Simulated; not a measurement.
CsF, singlet, geometry from GFN2-xTB (such geometries of metal compounds can be far from the true shape) (core potentials on Cs).

Input for the program:
Input:
```yaml
crystal:
  periodic: [false, false, false]
  atoms:
    - {symbol: Cs, position_ang: [-0.00000000, -0.00000000, -0.32413647]}
    - {symbol: F, position_ang: [0.00000000, 0.00000000, 1.98083399]}
basis:
  gaussian:
    orbitals: def2-SVPD
hamiltonian:
  xc: b3lyp5
accuracy: high
```

### Question
Estimate the total energy that the program with B3LYP5/def2-SVPD returns for this input.

### Answer
-119.9184 Eh

### Question
What number of basis functions does B3LYP5/def2-SVPD give?

### Answer
50
